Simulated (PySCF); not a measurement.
**Telling isomers of C₅H₆Cl₂ apart by NMR**

PySCF calculation with geometry: GFN2-xTB and shielding tensors at PBE0/pcSseg-1 (GIAO); no solvent, one conformer, relativity neglected, averaged over atoms made equivalent by symmetry, fast rotation or ring inversion.

δ = σ(ref) − σ, references computed at the same level: TMS for ¹H (σref 31.72) and ¹³C (σref 186.93). Where no couplings were computed, multiplicities follow the n + 1 count of equivalent neighbours, and m marks all less simple cases (inequivalent or close neighbours, rings, F or P nearby). Shifts are as computed. Against solution values, carbons near 30 ppm lie about +3 ppm off and those near 130 ppm about +5 ppm; carbons on Cl a further +6 ppm. Of 1211 compounds with measured shifts, 218 miss one by over three times the rms of a fit or turn the order of signals round; such compounds aren't used in these exercises. Carbons bonded to Cl come out too deshielded.

(1) Tabulate the signals of `C=CC(=C)C(Cl)Cl`, `ClC(Cl)[C@H]1C=CC1` and their relative energies.

(2) What is the quickest way to tell C=CC(=C)C(Cl)Cl from ClC(Cl)[C@H]1C=CC1?

Answers

(1) 
| SMILES | carbon types | δC | δH | E rel. (kcal/mol) |
| --- | --- | --- | --- | --- |
| C=CC(=C)C(Cl)Cl | 1×C 2×CH 2×CH2 | 153.7, 137.1, 132.0, 123.9, 86.7 | 6.64 (m, 1H), 6.42 (s, 1H), 6.25 (m, 1H), 6.05 (m, 1H), 5.47 (br s, 1H), 5.24 (br s, 1H) | 0.0 |
| ClC(Cl)[C@H]1C=CC1 | 4×CH 1×CH2 | 148.1, 147.3, 90.7, 56.7, 37.9 | 6.53 (m, 1H), 6.39 (m, 1H), 5.48 (d, 1H), 3.31 (m, 1H), 2.87 (m, 1H), 2.28 (m, 1H) | 2.9 |

Energies are electronic energies at PBE0/pcSseg-1 on these geometries, without zero-point or thermal terms, each for the one conformer computed, which needn't be the lowest.

(2) Both give the same number of carbon signals, but DEPT or the intensities differ. The first has a fully substituted alkene carbon (C) at 153.7 ppm, the second an allylic sp3 CH2 at 37.9 ppm. Their most deshielded carbons lie at 153.7 and 148.1 ppm.

Timing: of two timed runs behind this (PBE0/pcSseg-1 NMR shielding; inputs of 13 atoms), the shorter took 28 s of wall time and the longer 29 s, on one thread of Arm Neoverse N1 (where recorded). Some hosts were shared with other jobs, which can slow a run.
